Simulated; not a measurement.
# What each rung costs, and what it gives

Saddle point of C2H8AlCl, singlet (C₂H₇Al ([CH3][CH2][AlH2]) + HCl → AlH₂Cl ([AlH2][Cl]) + C₂H₆ (CC); bonds formed: C2–H6; dative contacts that become bonds: Al1–Cl7; bonds broken: Al1–C2, H6–Cl7), PBE0-D4/def2-TZVP structure:

```
12
angstrom
Al -0.9847 1.0896 0.6782
C -0.0628 -0.0368 -0.7346
C 0.4473 -1.4152 -0.3186
H -1.5575 0.2600 1.8996
H -1.5771 2.4709 0.1807
H 0.9761 0.9520 0.3045
Cl 1.3650 1.7219 1.3809
H -0.9784 -0.1483 -1.3414
H 0.6256 0.4431 -1.4438
H 0.6529 -2.0576 -1.1794
H -0.2793 -1.9319 0.3132
H 1.3731 -1.3474 0.2610
```

Barriers are electronic and count from the start structure reached by relaxing down the imaginary mode.

Basis: as named in each row; cores frozen in the correlated methods. B3LYP uses VWN-RPA correlation. Extrapolation: Hartree–Fock as exp(−7.88 √X), correlation as X^−2.97.

Times are rough, for one single point on 4 threads of a shared host (Arm Neoverse V1).

The estimate by CCSD(T) at an estimated basis limit (MP2 extrapolated from triple and quadruple zeta, plus CCSD(T) − MP2 in triple zeta) is 6.52 kcal/mol.

```json
{"method": "HF", "basis": "STO-3G", "time (s)": "under 1", "barrier (kcal/mol)": "16.38", "method less estimate": "9.86"}
{"method": "PBE-D4", "basis": "STO-3G", "time (s)": "under 1", "barrier (kcal/mol)": "-1.94", "method less estimate": "-8.45"}
{"method": "SPW92", "basis": "def2-SVP", "time (s)": "under 1", "barrier (kcal/mol)": "-2.88", "method less estimate": "-9.40"}
{"method": "B3LYP-D4", "basis": "6-31G", "time (s)": "under 1", "barrier (kcal/mol)": "7.05", "method less estimate": "0.54"}
{"method": "PBE0-D4", "basis": "def2-SVP", "time (s)": "under 1", "barrier (kcal/mol)": "3.18", "method less estimate": "-3.34"}
{"method": "PBE-D4", "basis": "def2-SVP", "time (s)": "under 1", "barrier (kcal/mol)": "0.84", "method less estimate": "-5.68"}
{"method": "SPW92", "basis": "def2-TZVPP", "time (s)": "1", "barrier (kcal/mol)": "-1.69", "method less estimate": "-8.20"}
{"method": "PBE-D4", "basis": "def2-TZVPP", "time (s)": "2", "barrier (kcal/mol)": "1.81", "method less estimate": "-4.71"}
{"method": "BLYP-D4", "basis": "def2-TZVPP", "time (s)": "2", "barrier (kcal/mol)": "4.16", "method less estimate": "-2.36"}
{"method": "B3LYP-D4", "basis": "def2-TZVPP", "time (s)": "3", "barrier (kcal/mol)": "5.58", "method less estimate": "-0.93"}
{"method": "BHLYP-D4", "basis": "def2-TZVPP", "time (s)": "3", "barrier (kcal/mol)": "8.06", "method less estimate": "1.55"}
{"method": "PBE0-D4", "basis": "def2-TZVPP", "time (s)": "3", "barrier (kcal/mol)": "3.77", "method less estimate": "-2.75"}
{"method": "CAM-B3LYP-D4", "basis": "def2-TZVPP", "time (s)": "3", "barrier (kcal/mol)": "6.48", "method less estimate": "-0.03"}
{"method": "CCSD(T)", "basis": "def2-SVP", "time (s)": "3", "barrier (kcal/mol)": "8.31", "method less estimate": "1.79"}
{"method": "r2SCAN-D4", "basis": "def2-TZVPP", "time (s)": "4", "barrier (kcal/mol)": "2.56", "method less estimate": "-3.95"}
{"method": "wB97M-V", "basis": "def2-SVP", "time (s)": "5", "barrier (kcal/mol)": "5.54", "method less estimate": "-0.98"}
{"method": "r2SCAN0-D4", "basis": "def2-TZVPP", "time (s)": "5", "barrier (kcal/mol)": "4.19", "method less estimate": "-2.33"}
{"method": "B2PLYP", "basis": "def2-TZVPP", "time (s)": "6", "barrier (kcal/mol)": "6.36", "method less estimate": "-0.15"}
{"method": "RPA on PBE", "basis": "def2-TZVPP", "time (s)": "6", "barrier (kcal/mol)": "7.61", "method less estimate": "1.09"}
{"method": "PBE-QIDH", "basis": "def2-TZVPP", "time (s)": "6", "barrier (kcal/mol)": "5.32", "method less estimate": "-1.20"}
{"method": "wB97X-V", "basis": "def2-TZVPP", "time (s)": "8", "barrier (kcal/mol)": "6.69", "method less estimate": "0.18"}
{"method": "wB97M-V", "basis": "def2-TZVPP", "time (s)": "8", "barrier (kcal/mol)": "6.45", "method less estimate": "-0.07"}
{"method": "B97M-V", "basis": "def2-TZVPP", "time (s)": "10", "barrier (kcal/mol)": "6.14", "method less estimate": "-0.38"}
{"method": "MP2", "basis": "def2-QZVPP", "time (s)": "24", "barrier (kcal/mol)": "5.35", "method less estimate": "-1.16"}
{"method": "CCSD(T)", "basis": "def2-TZVPP", "time (s)": "120", "barrier (kcal/mol)": "6.94", "method less estimate": "0.42"}
```

All methods are single points on the PBE0-D4 structures; a negative value means that the method puts the saddle structure below the start.

No T1 diagnostic of these runs exceeds 0.010.

Hydrogen chloride, the by-product of chloride precursors, can attack films and sites by steps of this kind.

Labels in which every atom is bracketed show which atoms are joined, not bond orders.
